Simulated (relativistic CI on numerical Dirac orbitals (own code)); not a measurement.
## Radial parameters of Hs

These numbers are calculated, not measured: Dirac-Coulomb-Breit CI, KLI orbitals optimised for each configuration, QED by a radiative potential, valence Slater integrals scaled by 0.85, P86 correlation energy added to each configuration (own radial code, finite nucleus).

Slater integrals F^k, G^k are unscaled and averaged over j, outside the closed core [Rn] 5f14; ζ comes from projecting the Hamiltonian with its Breit term on Σ l·s of the shell.

- 6d⁶7s²: F^2(6d,6d) = 48815, F^4(6d,6d) = 32034, ζ(6d) = 4794.6 cm⁻¹; <r>(6d) = 2.105, <r^2>(6d) = 5.292 (bohr units).
- 6d⁷7s: F^2(6d,6d) = 47588, F^4(6d,6d) = 31139, ζ(6d) = 4506.9, G^2(6d,7s) = 29638 cm⁻¹; <r>(6d) = 2.15, <r^2>(6d) = 5.554, <r>(7s) = 2.823, <r^2>(7s) = 9.056 (bohr units).
- 6d⁸: F^2(6d,6d) = 46263, F^4(6d,6d) = 30175, ζ(6d) = 4245.7 cm⁻¹; <r>(6d) = 2.202, <r^2>(6d) = 5.872 (bohr units).

(1) Give the Racah parameters of the d shell in 6d⁶7s².

In this model ζ of a weakly bound d, f or g electron outside closed shells comes out too small, for d by up to a factor of two or three and at times with the wrong sign; that of an outer p electron is too small as well.

Correlation outside the listed configurations is missing or only estimated: errors of thousands of cm⁻¹ between configurations and terms are usual at this charge. Rates and lifetimes follow the computed energies and can be off by large factors. The fine structure of a lone outer electron comes out too small, for d and f at times inverted, and misplaced configurations move strength between like terms.

Averages of the first 10 configurations, taken without configuration mixing, which lowers the lowest level and can move excited configurations by several eV; other configurations of the list can lie among them:

| Configuration | Parity | States | Average energy above the lowest level (eV) |
| --- | --- | --- | --- |
| 6d⁶7s² | even | 210 | 3.4 |
| 6d⁷7s | even | 240 | 5.7 |
| 6d⁸ | even | 45 | 9.1 |
| 6d⁶7s7p | odd | 2520 | 9.0 |
| 6d⁵7s²7p | odd | 1512 | 7.3 |
| 6d⁶7s7d | even | 4200 | 11.9 |
| 6d⁷7p | odd | 720 | 11.7 |
| 6d⁵7s²8s | even | 504 | 9.7 |
| 6d⁵7s²8p | odd | 1512 | 10.7 |
| 6d⁵7s²7d | even | 2520 | 10.8 |

Answers

(1) B = F²/49 − 5F⁴/441 = 633 cm⁻¹ and C = 35F⁴/441 = 2542 cm⁻¹; values fitted to spectra at such low charge are typically 15 to 30 % smaller.

The calculation behind this took 4.4 s of wall time on one thread of Arm Neoverse N1. The host was shared with other jobs.
